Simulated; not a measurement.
## Energy profile

The step: CH₅BF ([CH3][BH2][F]) + NH₄ → BNH₅F ([NH3][BH2][F]) + CH₄; bonds formed: B1–N8, C2–H7; bonds broken: B1–C2, H7–N8 (atoms numbered as in the saddle structure below).

```tsv
atom	x (Å)	y (Å)	z (Å)
B1	-1.2736	0.1220	-0.0867
C2	-0.0859	-1.1533	-0.5895
H3	-2.2878	-0.4373	-0.4272
H4	-1.0473	1.1514	-0.7035
H5	0.5790	1.2210	1.3014
F6	-1.2157	0.3241	1.3180
H7	0.4878	0.0110	-0.0437
N8	1.2301	0.9446	0.5689
H9	-0.5028	-1.2820	-1.5885
H10	1.0002	-1.2720	-0.7329
H11	-0.3876	-1.9811	0.0522
H12	2.0991	0.6196	0.9744
H13	1.4048	1.7320	-0.0429
```

Electronic energies by CCSD(T) at an estimated basis limit (MP2 extrapolated from triple and quadruple zeta, plus CCSD(T) − MP2 in triple zeta), on PBE0-D4/def2-TZVP structures; CH$_{9}$BFN, closed shell; no counterpoise correction. Program: an electronic-structure code. Basis: def2-TZVPP and def2-QZVPP. Cores are frozen in the correlated methods. Extrapolation: Hartree–Fock as exp(−7.88 √X), correlation as X^−2.97.

(1) Give the profile in kcal/mol, counted from the start structure. (To be estimated.)

T1 diagnostic: at most 0.010.

## Answers

(1) By the calculation:
| point | kcal/mol |
| --- | --- |
| start structure | 0.00 |
| saddle | 16.78 |
| end structure | -37.42 |
| separated: BNH$_{5}$F (linked as [NH3][BH2][F]; B1, H3, H4, H5, F6, N8, H12, H13; singlet) + CH$_{4}$ (C2, H7, H9, H10, H11; singlet) | -35.26 |

For scale, one of the runs: CCSD(T)/def2-TZVPP, 250 basis functions, launched by `dft run in.yaml --threads 4 --pin off --events-out ev --progress --plain --max-ram 9574MiB`. Hardware: 4 CPU threads of an Arm Neoverse V2, shared host. Wall time 96 s; peak host memory 5.7 GiB.
